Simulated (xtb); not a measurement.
C₆H₅CuO, charge -1, doublet, at the geometry of the source list (GFN-xTB shapes and energies of metal compounds can be far from the true ones) (the multiplicity is a formal guess). Base run: GFN0-xTB in xtb 6.7.1.

Input for xtb:
```
$ xtb mol.xyz --gfn 0 --chrg -1 --uhf 1 --json

# file mol.xyz
13

Cu     0.52210000     0.22760000     0.87150000
C     -1.36000000    -0.37300000     0.03070000
C     -0.37400000    -1.32420000    -0.31370000
C      0.61420000    -0.67010000    -1.08020000
C      0.23970000     0.68570000    -1.21030000
C     -0.97990000     0.86930000    -0.52410000
H     -2.27850000    -0.57650000     0.55420000
H     -0.41180000    -2.37850000    -0.09940000
H      1.46170000    -1.13940000    -1.54970000
H      0.75220000     1.42950000    -1.79600000
H     -1.55940000     1.77620000    -0.49780000
O      1.97340000     0.86150000     3.28510000
C      1.40040000     0.61180000     2.32980000
```

Variants of this job, named by their change:

| change | ΔE vs base (kJ/mol) |
|---|---|
| base | 0.00 |
| file = coord | 0.00 |
| acc = 0.0001 | 0.00 |
| etemp = 10 | 3.34 |
| acc = 30 | 0.00 |
| etemp = 10000 | -214.3 |
